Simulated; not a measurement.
F₃Hf (SMILES [F][Hf]([F])[F]), doublet (typed; the unrestricted solution is spin-contaminated), at a GFN2-xTB geometry (such geometries of metal compounds can be far from the true shape) (the multiplicity is a formal guess) (core potentials on Hf), with bond 2-1 at 2.2 times its length.

Input for the program:
Input:
```yaml
crystal:
  periodic: [false, false, false]
  atoms:
    - {symbol: Hf, position_ang: [0.01327631, 0.08252816, 0.03016674]}
    - {symbol: F, position_ang: [3.78432742, -1.10675169, -0.48764059]}
    - {symbol: F, position_ang: [-0.88642622, -0.63545890, 1.43046795]}
    - {symbol: F, position_ang: [-0.94717471, 0.43328718, -1.46660162]}
basis:
  gaussian:
    orbitals: def2-SV_P_.json
hamiltonian:
  xc: hf
magnetization: {spin_polarized: true, initial_magnetization: 1}
```
The basis file holds def2-SV(P) in the JSON format of the Basis Set Exchange.

Problem. Predict the total energy from the program with HF/def2-SV(P).

Solution. -345.5414 Eh

Problem. What <S^2> does HF/def2-SV(P) give?

Solution. 1.354

Problem. Predict the number of basis functions from HF/def2-SV(P).

Solution. 67

Problem. Roughly what does it cost on one core?

Solution. very roughly 26 core-seconds.
